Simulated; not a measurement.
The same substitution along the group B, Ga, In.

Program: an electronic-structure code. Geometries: PBE0-D4/def2-TZVP. ΔE: electronic, gas phase. CCSD(T)/CBS is the MP2 limit (def2-TZVPP, def2-QZVPP) plus CCSD(T) − MP2 in def2-TZVPP, frozen cores. Elements past krypton have def2 core potentials. For Ga, Ge, In outer-core shells are correlated without core-valence functions, which leaves a few kJ/mol of doubt a bond. Scalar relativity is left out up to krypton. Each species was taken in one conformer, which may not be the lowest.

**Question.** Order these by ΔE at CCSD(T)/CBS, lowest first. (An estimate is asked.)
A. `[CH3][In]([F])[SiH3]` + `[SH][GeH2][Cl]` → `C[S][GeH2][Cl]` + `[F][InH][SiH3]`
B. `CB(F)[SiH3]` + `[SH][GeH2][Cl]` → `C[S][GeH2][Cl]` + `FB[SiH3]`
C. `[CH3][Ga]([F])[SiH3]` + `[SH][GeH2][Cl]` → `C[S][GeH2][Cl]` + `[F][GaH][SiH3]`

**Answer.** A (+0.44 eV), C (+0.55 eV), B (+0.68 eV).

Largest T1 diagnostic: 0.016, for `[F][InH][SiH3]`.

Wall-clock times of runs on species here (6 to 10 atoms): PBE0-D4/def2-TZVPP single point (8 runs), 1.2 to 3.7 s each; PBE0-D4/def2-TZVP vibrational analysis (8 runs), 35 s to 2.4 min each. They ran on 2 to 4 threads (processor not recorded). The program was a development build.
